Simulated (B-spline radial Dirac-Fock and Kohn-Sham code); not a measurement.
Calculated with a radial finite-basis atomic code, using relativistic Hartree-Fock (Dirac-Fock) wave functions, averaged over the configuration.

Question: This computed X-ray form factor belongs to an atom or ion in its tabulated ground configuration. Which?

```
sin θ/λ (Å⁻¹)      f₀
         0.09  15.849
         0.14  15.639
         0.22  15.135
         0.26  14.816
         0.31  14.365
         0.59  11.338
         0.95   8.119
         1.53   5.663
          2.1   4.103
```

Answer: Ga¹⁵⁺, with 16 electrons in [Ne] 3s2 3p4. f₀ tends to the number of electrons as s goes to zero, which the first rows give only roughly, and the rate of fall reflects the nuclear charge, 31.

Question: This computed X-ray form factor belongs to an atom or ion in its tabulated ground configuration. Which?

```tsv
sin θ/λ (Å⁻¹)	f₀
0.05	42.953
0.15	42.580
0.35	40.793
0.4	40.155
0.45	39.452
0.8	33.318
0.9	31.395
1.6	20.274
2	16.654
```

Answer: Rn⁴³⁺, with 43 electrons in [Kr] 4d7. f₀ tends to the number of electrons as s goes to zero, which the first rows give only roughly, and the rate of fall reflects the nuclear charge, 86.

Question: This computed X-ray form factor belongs to an atom or ion in its tabulated ground configuration. Which?

```
sin θ/λ (Å⁻¹)      f₀
         0.04  51.840
         0.05  51.750
          0.1  51.016
         0.12  50.596
         0.15  49.842
         0.76  26.417
         0.93  22.282
         1.14  18.841
          1.7  13.770
```

Answer: Gd¹²⁺, with 52 electrons in [Kr] 4d10 4f4 5s2. f₀ tends to the number of electrons as s goes to zero, which the first rows give only roughly, and the rate of fall reflects the nuclear charge, 64.

Question: This computed X-ray form factor belongs to an atom or ion in its tabulated ground configuration. Which?

```
sin θ/λ (Å⁻¹)     f₀
          0.1  5.115
         0.15  4.322
         0.45  1.795
          0.6  1.537
            1  1.114
          1.1  1.012
            3  0.129
          3.5  0.081
            5  0.025
```

Answer: C, with 6 electrons in [He] 2s2 2p2. f₀ tends to the number of electrons as s goes to zero, which the first rows give only roughly, and the rate of fall reflects the nuclear charge, 6.

Question: This computed X-ray form factor belongs to an atom or ion in its tabulated ground configuration. Which?

```csv
sin θ/λ (Å⁻¹),f₀
0.18,76.638
0.46,57.899
0.57,51.847
0.9,38.445
1.13,32.011
1.42,25.785
2.24,15.812
4.41,7.653
5.54,5.594
```

Answer: U⁹⁺, with 83 electrons in [Xe] 4f14 5d10 6s2 6p3. f₀ tends to the number of electrons as s goes to zero, which the first rows give only roughly, and the rate of fall reflects the nuclear charge, 92.
